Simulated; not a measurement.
CH₄GaNSi (`N#C[SiH2][GaH2]`). Charge 0, multiplicity 1.

```xyz
8

N    -2.934    0.320    0.512
C    -1.884   -0.143    0.402
Si   -0.169   -0.809    0.200
Ga    1.356    0.952   -0.463
H    -0.269   -1.892   -0.813
H     0.189   -1.415    1.509
H     2.861    0.569   -0.681
H     0.850    2.418   -0.666
```

(1) List the harmonic frequencies (cm⁻¹, unscaled) at PBE0-D4/def2-TZVP. (An estimate is asked.)

(2) Is this a minimum?

(3) Give the ideal-gas thermochemistry at 298.15 K and 1 bar (rigid rotor, harmonic oscillator; point group Cs, symmetry number 1).

(4) Rotational constants (cm⁻¹)?

Results:

(1) The calculation gave: 42, 83, 251, 297, 322, 353, 438, 585, 602, 727, 727, 784, 914, 1972, 1994, 2221, 2230, 2323.

(2) Yes, all 18 modes are real.

(3) Zero-point energy 100.9 kJ/mol; H(298) − E = 121.9 kJ/mol; entropy 356.0 J/(mol·K), of which translation 169.4, rotation 114.5, vibration 72.2; G(298) − E = 15.7 kJ/mol. Modes under 100 cm⁻¹ are hindered rotations or soft bends, so the harmonic entropy is rough.

(4) 0.293, 0.04929, 0.04282.

Wall-clock times of runs on this molecule (8 atoms): PBE0-D4/def2-TZVP relaxation, 2.6 min; PBE0-D4/def2-TZVP vibrational analysis, 2.8 min. They ran on 2 threads of Arm Neoverse V1. The hosts were shared with other jobs. The program was a development build.
